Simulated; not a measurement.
Match the barriers

Saddle point of CH₇GaOSi, singlet (CH₇GaOSi ([CH3][Ga]([OH])[SiH3]) → CH₃GaO ([CH3][Ga][O]) + SiH₄; bonds formed: Si2–H4; bonds broken: Ga1–Si2, O3–H4), PBE0-D4/def2-TZVP structure:

Ga1  (-0.528, 0.875, -0.705)
Si2  (1.749, -0.858, -0.022)
O3  (0.564, 1.365, -1.907)
H4  (1.275, 0.389, -1.184)
C5  (-1.987, 0.557, 0.512)
H6  (2.914, -0.423, 0.799)
H7  (0.696, -1.247, 0.986)
H8  (2.096, -2.131, -0.715)
H9  (-2.826, 1.212, 0.273)
H10  (-1.652, 0.747, 1.532)
H11  (-2.301, -0.485, 0.431)
(Å)

Program: an electronic-structure code. Basis: def2-TZVPP, with def2-QZVPP for the basis limit. Cores are frozen in the correlated methods. Filled d shells of the heavier atoms are correlated. The def2 sets are not built for correlating such inner shells, so the correlated values are less sure here. Extrapolation: Hartree–Fock as exp(−7.88 √X), correlation as X^−2.97. Four methods, as single points on the PBE0-D4 structures, gave these electronic barriers from the start structure: 2.691, 2.897, 3.104, 3.967 eV.

Q: The methods were, in alphabetical order, BLYP-D4, CCSD(T), HF, r2SCAN-D4. Which gave which? (Judge from chemistry; the calculation decides.)

A: Computed: BLYP-D4 2.691; r2SCAN-D4 2.897; CCSD(T) 3.104; HF 3.967 eV. For comparison, CCSD(T) at an estimated basis limit (MP2 extrapolated from triple and quadruple zeta, plus CCSD(T) − MP2 in triple zeta) gives 3.100 eV.

T1 diagnostic: at most 0.023. The start structure is not quite a true minimum (one mode of 33i cm⁻¹). The end structure is not quite a true minimum (one mode of 27i cm⁻¹).

Labels in which every atom is bracketed show which atoms are joined, not bond orders.

For scale, one of the runs: CCSD(T)/def2-TZVPP, 250 basis functions, launched by `dft run in.yaml --threads 8 --pin off --events-out ev --progress --plain --max-ram 19148MiB`. Time: 91 s of wall clock on 8 CPU threads of an Arm Neoverse V2; the host was shared. Peak host memory: 5.2 GiB.
